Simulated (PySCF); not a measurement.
# Computed structure and properties of [Ra(Cp)2I]−

System: [Ra(Cp)2I]− (singlet); start: template (C2). Method: PySCF 2.14.0, RKS PBE, Ra CRENBL with ECP78, C def2-SVP, H def2-SVP, I def2-SVP with ECP28; non-relativistic Hamiltonian with scalar-relativistic core potentials where named; density fitting; no spin-orbit coupling.

Input of the relaxation:

```python
mol = gto.M(atom='''
Ra     0.00000    -0.00000     0.53830
C      2.92790    -0.31320     0.71710
C      2.69670     1.01480     1.17140
C      2.05230     0.94030     2.43730
C      1.88530    -0.43360     2.76540
C      2.42650    -1.20830     1.70220
H      3.45000    -0.59530    -0.19860
H      3.01050     1.92890     0.66500
H      1.78570     1.78740     3.07130
H      1.46830    -0.82420     3.69500
H      2.49690    -2.29680     1.67410
C     -2.92790     0.31320     0.71710
C     -2.69670    -1.01480     1.17140
C     -2.05230    -0.94030     2.43730
C     -1.88530     0.43360     2.76540
C     -2.42650     1.20830     1.70220
H     -3.45000     0.59530    -0.19860
H     -3.01050    -1.92890     0.66500
H     -1.78570    -1.78740     3.07130
H     -1.46830     0.82420     3.69500
H     -2.49690     2.29680     1.67410
I     -0.00000     0.00000    -2.76320''',
    basis={'Ra': 'CRENBL', 'C': 'def2-SVP', 'H': 'def2-SVP', 'I': 'def2-SVP'},
    ecp={'Ra': 'CRENBL', 'I': 'def2-SVP'},
    charge=-1, spin=0)
mf = dft.RKS(mol, xc='PBE')
mf.grids.atom_grid = (50, 194)
mf = mf.density_fit()  # fitting sets: Ra AutoAux, C def2-universal-JKFIT, H def2-universal-JKFIT, I def2-universal-JKFIT
mf.conv_tol = 1e-08; mf.max_cycle = 55
mf.kernel(dm0)  # dm0: converged density of the start geometry
# quasi-Newton relaxation in Cartesian coordinates to a largest gradient under 0.00045 Eh/bohr, steps kept in the point group
```

Run from Python with OMP_NUM_THREADS=4; the lines above give its settings. Where DIIS fails, smearing, a level shift and second-order steps follow.
It took 2.9 min on 4 threads of Intel(R) Xeon(R) 6975P-C (Granite Rapids), with other jobs on the host, from the converged density of the start.

Course of the relaxation:

```json
{"step": "0", "energy above end (eV)": "0.4205", "largest force component within the symmetry (eV/Å)": "1.058"}
{"step": "1", "energy above end (eV)": "0.2723", "largest force component within the symmetry (eV/Å)": "0.935"}
{"step": "2", "energy above end (eV)": "0.1118", "largest force component within the symmetry (eV/Å)": "0.641"}
{"step": "3", "energy above end (eV)": "0.0572", "largest force component within the symmetry (eV/Å)": "0.460"}
{"step": "4", "energy above end (eV)": "0.0279", "largest force component within the symmetry (eV/Å)": "0.319"}
{"step": "5", "energy above end (eV)": "0.0125", "largest force component within the symmetry (eV/Å)": "0.217"}
{"step": "6", "energy above end (eV)": "0.0049", "largest force component within the symmetry (eV/Å)": "0.142"}
{"step": "7", "energy above end (eV)": "0.0029", "largest force component within the symmetry (eV/Å)": "0.110"}
{"step": "8", "energy above end (eV)": "0.0015", "largest force component within the symmetry (eV/Å)": "0.083"}
{"step": "9", "energy above end (eV)": "0.0005", "largest force component within the symmetry (eV/Å)": "0.049"}
{"step": "10", "energy above end (eV)": "0.0000", "largest force component within the symmetry (eV/Å)": "0.023"}
{"step": "11", "energy above end (eV)": "0.0000", "largest force component within the symmetry (eV/Å)": "0.016"}
```

Relaxed geometry (C2):

```xyz
22

Ra    0.0000    0.0000    0.4093
C     3.1196   -0.3103    0.7505
C     2.8746    1.0173    1.2050
C     2.1976    0.9374    2.4594
C     2.0252   -0.4401    2.7796
C     2.5913   -1.2115    1.7217
H     3.6388   -0.5888   -0.1778
H     3.1915    1.9400    0.6959
H     1.9014    1.7874    3.0924
H     1.5605   -0.8364    3.6944
H     2.6586   -2.3098    1.6880
C    -3.1196    0.3103    0.7505
C    -2.8746   -1.0173    1.2050
C    -2.1976   -0.9374    2.4594
C    -2.0252    0.4401    2.7796
C    -2.5913    1.2115    1.7217
H    -3.6388    0.5888   -0.1778
H    -3.1915   -1.9400    0.6959
H    -1.9014   -1.7874    3.0924
H    -1.5605    0.8364    3.6944
H    -2.6586    2.3098    1.6880
I     0.0000    0.0000   -3.0521
```

```csv
contact,Å
Ra1–C6 (Cp),3.147
Ra1–C16 (Cp),3.147
Ra1–I22 (I),3.461
```

On the finer grid (75, 302):

```json
{
 "HOMO": "-1.56 eV",
 "LUMO": "1.67 eV",
 "Dipole about the centre of mass": "1.47 D",
 "Set of Mulliken populations of Ra1 outside the core potential": "s 2.15, p 6.32, d 0.72",
 "D3(BJ) dispersion energy (not in the energies)": "-0.638 eV"
}
```

```json
{"atom": "Ra1", "Mulliken (e)": "0.81", "Löwdin (e)": "0.25", "spin (e)": "0.00"}
{"atom": "C2", "Mulliken (e)": "-0.09", "Löwdin (e)": "-0.11", "spin (e)": "0.00"}
{"atom": "C3", "Mulliken (e)": "-0.11", "Löwdin (e)": "-0.12", "spin (e)": "0.00"}
{"atom": "C4", "Mulliken (e)": "-0.11", "Löwdin (e)": "-0.12", "spin (e)": "0.00"}
{"atom": "C5", "Mulliken (e)": "-0.09", "Löwdin (e)": "-0.12", "spin (e)": "0.00"}
{"atom": "C6", "Mulliken (e)": "-0.13", "Löwdin (e)": "-0.13", "spin (e)": "0.00"}
{"atom": "H7", "Mulliken (e)": "0.00", "Löwdin (e)": "0.04", "spin (e)": "0.00"}
{"atom": "H8", "Mulliken (e)": "-0.01", "Löwdin (e)": "0.03", "spin (e)": "0.00"}
{"atom": "H9", "Mulliken (e)": "-0.02", "Löwdin (e)": "0.03", "spin (e)": "0.00"}
{"atom": "H10", "Mulliken (e)": "-0.01", "Löwdin (e)": "0.03", "spin (e)": "0.00"}
{"atom": "H11", "Mulliken (e)": "-0.02", "Löwdin (e)": "0.03", "spin (e)": "0.00"}
{"atom": "C12", "Mulliken (e)": "-0.09", "Löwdin (e)": "-0.11", "spin (e)": "0.00"}
{"atom": "C13", "Mulliken (e)": "-0.11", "Löwdin (e)": "-0.12", "spin (e)": "0.00"}
{"atom": "C14", "Mulliken (e)": "-0.11", "Löwdin (e)": "-0.12", "spin (e)": "0.00"}
{"atom": "C15", "Mulliken (e)": "-0.09", "Löwdin (e)": "-0.12", "spin (e)": "0.00"}
{"atom": "C16", "Mulliken (e)": "-0.13", "Löwdin (e)": "-0.13", "spin (e)": "0.00"}
{"atom": "H17", "Mulliken (e)": "0.00", "Löwdin (e)": "0.04", "spin (e)": "0.00"}
{"atom": "H18", "Mulliken (e)": "-0.01", "Löwdin (e)": "0.03", "spin (e)": "0.00"}
{"atom": "H19", "Mulliken (e)": "-0.02", "Löwdin (e)": "0.03", "spin (e)": "0.00"}
{"atom": "H20", "Mulliken (e)": "-0.01", "Löwdin (e)": "0.03", "spin (e)": "0.00"}
{"atom": "H21", "Mulliken (e)": "-0.02", "Löwdin (e)": "0.03", "spin (e)": "0.00"}
{"atom": "I22", "Mulliken (e)": "-0.62", "Löwdin (e)": "-0.37", "spin (e)": "0.00"}
```

No frequency check is given for this geometry.

Taking off one Cp (charge -1, singlet; the rest: singlet) in vacuum, both parts rigid, costs 3.21 eV; the small basis without counterpoise inflates it.

Rigid scan of Cp along the line from its metal:

distance to the ring centre (Å), energy (eV) and a bar:
```
     2.62      0.336 #######
     2.72      0.131 ###
     2.82      0.028 #
     2.92      0.000 
     3.02      0.026 #
     3.12      0.088 ##
     3.32      0.276 ######
     3.62      0.614 ############
     4.02      1.044 #####################
     4.52      1.480 ##############################
```

Taking off one I (charge -1, singlet; the rest: singlet) in vacuum, both parts rigid, costs 2.14 eV; the small basis without counterpoise inflates it.

Rigid scan of I along the line from its metal:

```tsv
distance to I22 (Å)	energy (eV)
3.16	0.150
3.26	0.052
3.36	0.008
3.46	0.000
3.56	0.015
3.66	0.052
3.86	0.157
4.16	0.352
4.56	0.611
5.06	0.890
```

One start shape was tried, so this needn't be the lowest isomer.
